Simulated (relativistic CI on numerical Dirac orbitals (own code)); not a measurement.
**Energy levels of Lv LXXIV**

Calculated at this level of theory: Dirac-Coulomb-Breit CI, KLI orbitals optimised for each configuration, a model potential for QED, unscaled Slater integrals (own radial code, finite nucleus).

CI space (outside the closed core [Ar] 3d10): 4s2 4p6 4d7, 4s2 4p6 4d6 4f, 4s2 4p5 4d8, 4s2 4p5 4d7 4f, 4s 4p6 4d8, 4s 4p6 4d7 4f, 4s2 4p6 4d6 5s, 4s2 4p6 4d5 4f 5s, 4s2 4p6 4d6 5p, 4s2 4p5 4d7 5s, 4s2 4p6 4d5 5s 5p, 4s2 4p6 4d6 5f, 4s2 4p6 4d6 6s, 4p6 4d8 4f, 4s 4p6 4d7 5s, 4p6 4d9, 4p5 4d10, 4p5 4d9 4f, 4s2 4p6 4d5 5s2, 4s2 4p6 4d4 4f 5s2, 4s2 4p5 4d5 4f 5s2, 4s 4p6 4d5 4f 5s2, 4p6 4d8 5s, 4p5 4d9 5s, 4p5 4d8 4f 5s, 4p6 4d7 5s2, 4p6 4d6 4f 5s2, 4p5 4d8 5s2, 4p5 4d7 4f 5s2. Double excitations out of closed p, d and f shells are left out; levels of such configurations are missing from the list, as are those of other unlisted configurations, and high levels can miss mixing partners.

The lowest level is 4s2 4p6 4d7 4F_9/2, with 51 % of that term; Hund's rules for 4s2 4p6 4d7 give 4F with J = 9/2, in agreement.

```csv
No.,Configuration,Term,J,E (10³ cm⁻¹),%,Landé g,jj configuration (%)
1,4s2 4p6 4d7,4F,9/2,0.0,51,1.195,4d5/2^3 (99)
2,4s2 4p6 4d7,2P,3/2,82.3,49,1.194,4d5/2^3 (100)
3,4s2 4p6 4d7,2D,5/2,139.3,53,1.195,4d5/2^3 (99)
4,4s2 4p6 4d7,4F,7/2,1460.5,80,1.159,4d3/2^3 4d5/2^4 (100)
5,4s2 4p6 4d7,4F,9/2,1497.8,42,1.114,4d3/2^3 4d5/2^4 (99)
6,4s2 4p6 4d7,4P,3/2,1525.2,38,1.055,4d3/2^3 4d5/2^4 (100)
7,4s2 4p6 4d7,4P,5/2,1538.5,55,1.362,4d3/2^3 4d5/2^4 (99)
8,4s2 4p6 4d7,2P,1/2,1545.2,52,1.613,4d3/2^3 4d5/2^4 (100)
9,4s2 4p6 4d7,2H,11/2,1549.9,100,1.077,4d3/2^3 4d5/2^4 (100)
10,4s2 4p6 4d7,2F,7/2,1601.3,64,1.047,4d3/2^3 4d5/2^4 (99)
11,4s2 4p6 4d7,2F,5/2,1618.4,54,1.027,4d3/2^3 4d5/2^4 (99)
12,4s2 4p6 4d7,2D,3/2,1745.9,88,0.813,4d3/2^3 4d5/2^4 (100)
13,4s2 4p6 4d7,4F,5/2,2964.5,71,1.070,4d3/2^2 4d5/2^5 (100)
14,4s2 4p6 4d7,4P,3/2,2992.3,37,1.130,4d3/2^2 4d5/2^5 (100)
15,4s2 4p6 4d7,2H,9/2,3019.9,54,1.003,4d3/2^2 4d5/2^5 (100)
16,4s2 4p6 4d7,4P,1/2,3028.9,52,1.698,4d3/2^2 4d5/2^5 (100)
17,4s2 4p6 4d7,2G,7/2,3033.3,49,1.021,4d3/2^2 4d5/2^5 (99)
18,4d6(3F) 4f,4G°,9/2,3169.9,22,1.072,4d5/2^2 4f5/2 (99)
19,4s2 4p6 4d7,2D,5/2,3191.7,62,1.163,4d3/2^2 4d5/2^5 (100)
20,4d6(3F) 4f,4H°,11/2,3215.3,21,1.092,4d5/2^2 4f5/2 (98)
21,4d6(3F) 4f,4F°,7/2,3215.6,21,1.127,4d5/2^2 4f5/2 (99)
22,4d6(3F) 4f,4D°,5/2,3238.2,19,1.193,4d5/2^2 4f5/2 (99)
23,4d6(3P) 4f,4D°,3/2,3244.6,24,1.081,4d5/2^2 4f5/2 (99)
24,4d6(3P) 4f,4D°,1/2,3247.9,54,0.364,4d5/2^2 4f5/2 (99)
25,4d6(3F) 4f,2I°,13/2,3268.5,25,1.066,4d5/2^2 4f5/2 (99)
26,4d6(1D) 4f,2F°,5/2,3272.2,25,1.011,4d5/2^2 4f5/2 (99)
27,4d6(3F) 4f,4P°,3/2,3293.2,18,1.326,4d5/2^2 4f5/2 (99)
28,4d6(1D) 4f,2H°,9/2,3301.5,25,1.029,4d5/2^2 4f5/2 (99)
29,4d6(1D) 4f,2G°,7/2,3331.6,22,1.032,4d5/2^2 4f5/2 (98)
30,4d6(1S) 4f,2F°,5/2,3450.8,34,0.884,4d5/2^2 4f5/2 (97)
31,4d6(3F) 4f,4H°,13/2,3688.9,40,1.165,4d5/2^2 4f7/2 (99)
32,4d6(3F) 4f,2F°,7/2,3707.7,30,1.172,4d5/2^2 4f7/2 (98)
33,4d6(3F) 4f,4I°,15/2,3719.7,44,1.168,4d5/2^2 4f7/2 (100)
34,4d6(3F) 4f,4F°,9/2,3763.4,27,1.177,4d5/2^2 4f7/2 (93)
35,4d6(3P) 4f,4G°,11/2,3766.8,38,1.167,4d5/2^2 4f7/2 (99)
36,4d6(3P) 4f,2D°,3/2,3779.4,32,1.116,4d5/2^2 4f7/2 (96)
37,4d6(3P) 4f,4F°,9/2,3797.1,29,1.163,4d5/2^2 4f7/2 (98)
38,4d6(1G) 4f,2P°,1/2,3798.6,33,1.288,4d5/2^2 4f7/2 (92)
39,4d6(3F) 4f,2D°,5/2,3878.4,22,1.143,4d5/2^2 4f7/2 (91)
40,4d6(3F) 4f,4G°,11/2,3898.2,27,1.143,4d5/2^2 4f7/2 (89)
41,4d6(1G) 4f,2D°,3/2,3950.4,26,1.189,4d5/2^2 4f7/2 (94)
42,4d6(1S) 4f,2F°,7/2,3961.0,31,1.145,4d5/2^2 4f7/2 (99)
43,4d6(3P) 4f,2F°,5/2,3963.5,23,1.129,4d5/2^2 4f7/2 (91)
44,4d6(1S) 4f,2F°,7/2,3985.2,24,1.131,4d5/2^2 4f7/2 (88)
45,4p5 4d8(3F),4G°,11/2,4315.9,80,1.226,4p3/2^3 4d5/2^4 (95)
```

Energies count from the lowest computed level; ° marks odd parity. Percentages are summed over parent terms; the parents shown are those of the largest component, closed shells are left out there. Filled j subshells are mostly left out of the jj labels.

The mean weight of the leading LS term, summed over parents, in these 45 levels is 41 %, and that of the leading jj configuration (from the same eigenvectors) 98 %, so jj coupling describes them better and the LS labels are nominal.

At this charge energies of transitions that change n are usually good to better than 1 %, and those within a shell (Δn = 0) to a few per cent.

LS names give the leading component of a level, which can be under half, so a name can repeat, a term be missing and a line seem to break the LS rules.

The run behind this took 14 s (wall time) on one thread of Arm Neoverse V1. The host was shared with other jobs.
